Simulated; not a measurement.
**A rate constant, worked out**

An elementary step of CH5NOSi, closed shell (CH₅NOSi ([NH2][C]([O])[SiH3]) → CH₅NOSi ([NH2][C]([OH])[SiH2]); H–Si broken or loosened, H–O formed or tightened). The start structure is the reactant molecule, and the electronic barrier above it is 2.304 eV by CCSD(T) at an estimated basis limit (MP2 extrapolated from triple and quadruple zeta, plus CCSD(T) − MP2 in triple zeta). Basis: def2-TZVPP and def2-QZVPP; cores frozen in the correlated methods. Extrapolation: Hartree–Fock as exp(−7.88 √X), correlation as X^−2.97. Harmonic wavenumbers at PBE0-D4/def2-TZVP, in cm⁻¹:

Start: 95, 214, 289, 384, 408, 614, 624, 671, 736, 902, 937, 938, 1089, 1317, 1616, 1748, 2204, 2253, 2261, 3583, 3737.

Saddle: 1402i, 156, 300, 368, 498, 537, 651, 654, 755, 785, 943, 997, 1108, 1412, 1537, 1642, 1802, 2112, 2118, 3575, 3729.

(1) Work out the transition-state-theory rate constant at 900 K from these numbers alone (harmonic vibrations; rotation, path degeneracy and anharmonicity left out), and the Wigner tunnelling factor. Use 1 cm⁻¹ = 1.2398 × 10⁻⁴ eV and k_B = 8.617 × 10⁻⁵ eV/K.

The T1 diagnostic stays at or below 0.020.

## Answers

(1) Zero-point energies, half the sums: start 26620/2 cm⁻¹ = 1.6502 eV; saddle, real modes only, 25679/2 cm⁻¹ = 1.5919 eV.
Barrier with zero-point energy: 2.304 + 1.5919 − 1.6502 = 2.2457 eV.
k_BT = 0.07756 eV, so the barrier is 28.96 k_BT.
Vibrational partition functions from the zero-point level, ln q = −Σ ln(1 − exp(−hν/k_BT)): start 8.755, saddle 7.069.
k = (k_BT/h) exp(ln q‡ − ln q) exp(−E0/k_BT), with log₁₀(k_BT/h in s⁻¹) = 13.27: log₁₀ k = 13.27 + (-1.686 − 28.96)/2.3026 = -0.04, so k ≈ 9 × 10^(-1) s⁻¹.
Wigner factor: 1 + (hν‡/k_BT)²/24 = 1 + (2.24)²/24 = 1.21. A change of 1 kcal/mol (0.043 eV) in the barrier would change k by a factor of 1.7 at this temperature.

Labels in which every atom is bracketed show which atoms are joined, not bond orders.

For scale, one of the runs: CCSD(T)/def2-TZVPP, 205 basis functions, launched by `dft run in.yaml --threads 4 --pin off --events-out ev --progress --plain --max-ram 9574MiB`. The run took 46 s on 4 CPU threads of an Arm Neoverse V2 (shared host), with 2.7 GiB of host memory at its peak.
